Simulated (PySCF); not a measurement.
Part of a log for (H2Ga-mu-SeMe)2 (C2H10Ga2Se2): ground state, then the species with a core hole.

Method used: delta-SCF UKS SCAN, pcX-2 on the ionised atom, pcseg-1 elsewhere, spin-free X2C in PySCF 2.14.0. The program numbers atoms from 0. The cycles run on a coarse integration grid; for E(ground) and E(ion) the exchange–correlation energy is redone on a finer one, so they differ from the last cycle, and only they enter the binding energy.

Coordinates (Å, PBE0-D3(BJ)/def2-SVP):
```
Ga    -0.356328    -1.121501     1.169954
H      0.019104    -0.715465     2.637467
H     -1.018988    -2.450387     0.666459
Se    -1.688946     0.823423     0.291759
C     -1.264831     2.140673     1.680622
Ga     0.333928     1.114492    -1.168714
H      0.996412     2.450665    -0.684448
H     -0.048422     0.691665    -2.629679
Se     1.674988    -0.818137    -0.276086
C      1.274937    -2.141840    -1.665528
H     -2.199283     2.647240     1.951657
H     -0.846157     1.628849     2.556055
H     -0.543086     2.867109     1.286893
H      0.856747    -1.636229    -2.544773
H      2.216702    -2.638615    -1.929620
H      0.558863    -2.875890    -1.275579
```

```
ground state, core basis on atom 4 (C), 217 functions
  cycle   1  E = -8808.54218026  |g| = 4.09e-01
  cycle   2  E = -8808.51930231  |g| = 4.88e-01
  cycle   3  E = -8808.58397783  |g| = 9.84e-02
  cycle   4  E = -8808.58734555  |g| = 2.43e-02
  cycle   5  E = -8808.58752689  |g| = 9.11e-03
  cycle   6  E = -8808.58755269  |g| = 2.57e-03
  cycle   7  E = -8808.58755540  |g| = 1.09e-03
  cycle   8  E = -8808.58755340  |g| = 2.66e-04
  E(ground) = -8809.12433030 Eh
hole in C 1s of atom 4
  cycle   1  E = -8797.30473159  |g| = 1.51e+00
  cycle   2  E = -8794.08110552  |g| = 2.56e+00
  cycle   3  E = -8797.40763466  |g| = 7.76e-01
  cycle   4  E = -8797.76374459  |g| = 4.40e-01
  ...
  cycle  10  E = -8797.89172560  |g| = 1.12e-03
  cycle  11  E = -8797.89172859  |g| = 5.12e-04
  cycle  12  E = -8797.89173064  |g| = 2.11e-04
  E(ion) = -8798.42846561 Eh   <S^2> = 0.7728   hole on atom = 1.000
```

Q: What is the C 1s binding energy of atom 4?

A: (-8798.428466 − (-8809.124330)) Eh × 27.2114 eV/Eh = 291.05 eV, for the carbon bonded to Se and 3 H.

Geometry: PBE0-D3(BJ)/def2-SVP, one conformer, isolated molecule.
Labels such as C1 count atoms from 1, the log's own numbers from 0.

Cost: the PySCF run behind this (16 atoms in its input) took 26 s on one thread of Intel Xeon at 2.7 GHz, with a peak memory of 0.53 GiB. The host was shared, so the time is rough.
